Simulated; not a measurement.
All-electron atom: At XXVIII in [Kr] 4d9 4f12 5f1 (not the ground configuration).

Method: scalar-relativistic Kohn-Sham, LDA (Slater exchange, Perdew-Wang correlation), spin-polarised, spherical densities, finite nucleus; open shells are filled with parallel spins first (spin-orbit coupling, left out, can overturn this in heavy ions); Fermi nuclear charge, rms radius 5.5391 fm; computed with a radial shooting solver on a logarithmic mesh with Libxc functionals.

Energy parts (hartree):
part                       energy
total                 -22494.6909
kinetic                25714.6480
electron-nucleus      -54632.9695
Hartree                 6790.5946
exchange-correlation    -366.9640

Orbitals (lengths in bohr, moments of r in powers of bohr):
orbital  occ.  eigenvalue (hartree)       <r^4>      <r^2>
1s up       1             -3550.516   2.960e-07  0.0003257
1s down     1             -3550.514   2.960e-07  0.0003257
2s up       1             -668.3823  0.00004199   0.004913
2s down     1             -668.3404  0.00004199   0.004913
2p up       3             -573.4835  0.00003564   0.004234
2p down     3             -573.4477  0.00003564   0.004234
3s up       1             -185.0861    0.001488    0.03145
3s down     1             -184.9712    0.001486    0.03143
3p up       3             -158.1255    0.001683    0.03281
3p down     3             -158.0073    0.001680    0.03279
3d up       5             -131.8797    0.001285    0.02714
3d down     5             -131.7733    0.001282    0.02712
4s up       1             -64.70885     0.02947     0.1440
4s down     1             -64.51273     0.02951     0.1441
4p up       3             -55.66648     0.03836     0.1630
4p down     3             -55.47699     0.03842     0.1631
4d up       5             -45.66447     0.04618     0.1747
4d down     4             -45.47556     0.04626     0.1749
4f up       7             -34.83318     0.04859     0.1693
4f down     5             -34.63678     0.04871     0.1695
5s up       0             -30.97234      0.3727     0.5252
5s down     0             -30.79011      0.3716     0.5243
5p up       0             -27.60702      0.4958     0.6044
5p down     0             -27.41714      0.4950     0.6036
5d up       0             -23.65315      0.6736     0.6992
5d down     0             -23.45775      0.6743     0.6990
5f up       1             -19.50070      0.9325     0.8102
5f down     0             -19.30603      0.9390     0.8118
6f up       0             -12.74379       6.432      2.172
6f down     0             -12.64927       6.609      2.203

The highest occupied level is 5f up at -530.64 eV. The configuration is held as typed, so some empty levels lie below it. The electron density at the nucleus is 3.785e+06 e/bohr^3 (large components only).

Timing: the run behind this took 0.22 s on one thread (processor not recorded).
